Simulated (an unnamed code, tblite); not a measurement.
Removing an electron: Me2Te2 (C₂H₆Te₂). Charge 0, multiplicity 1. Geometry: r2SCAN-D4/def2-SVP. The unnamed code, gas phase; energy differences of separate SCF runs; the oxidised species was run as a doublet alone.

```xyz
10

C    -1.9357   -0.1400   -1.1503
Te   -1.0828    1.6034   -0.1588
Te    1.5415    1.0496   -0.5392
C     1.8819   -0.1722    1.2331
H    -3.0279   -0.0078   -1.1290
H    -1.6578   -1.0520   -0.6078
H    -1.5803   -0.1755   -2.1874
H     2.9486   -0.4429    1.2262
H     1.6472    0.4156    2.1290
H     1.2654   -1.0783    1.1843
```

In the def2 sets Te takes a core potential; there is no spin–orbit coupling. The xTB rows come from tblite. Correlated methods freeze 10 core orbitals; core or outer-core shells of Te are correlated, in sets that lack core-valence functions.

```
              level  −HOMO (eV)  vertical IE (eV)  −LUMO (eV)  HOMO–LUMO gap (eV)
           GFN1-xTB       10.00             13.17        6.77                3.23
           GFN2-xTB        9.67             12.69        5.78                3.89
        HF/def2-SVP           –              7.16           –                   –
   PBE-D4/def2-TZVP        5.11              7.69        2.36                2.75
r2SCAN-D4/def2-TZVP        5.33              7.81        2.22                3.11
  PBE0-D4/def2-TZVP        6.12              7.91        1.62                4.49
       MP2/def2-SVP           –              7.88           –                   –
      CCSD/def2-SVP           –              7.76           –                   –
   CCSD(T)/def2-SVP           –              7.77           –                   –
```

 Raw xTB energy differences between charge states are shifted by several eV; the methods need an empirical correction for them.

Wall times with 10 atoms in the input: PBE-D4/def2-TZVP single point in the unnamed code (2 runs), 1.6 to 3.1 s each on 4 threads; r2SCAN-D4/def2-TZVP single point in the unnamed code (2 runs), 3.9 to 8.5 s each on 4 threads; PBE0-D4/def2-TZVP single point in the unnamed code (2 runs), 2.3 to 11 s each on 4 threads; CCSD(T)/def2-SVP single point in the unnamed code (2 runs), 11 to 56 s each on 4 threads. They ran on Arm Neoverse V2. Each time covers all that its run computed. The hosts were shared, so the times are rough. The unnamed code was a development build.
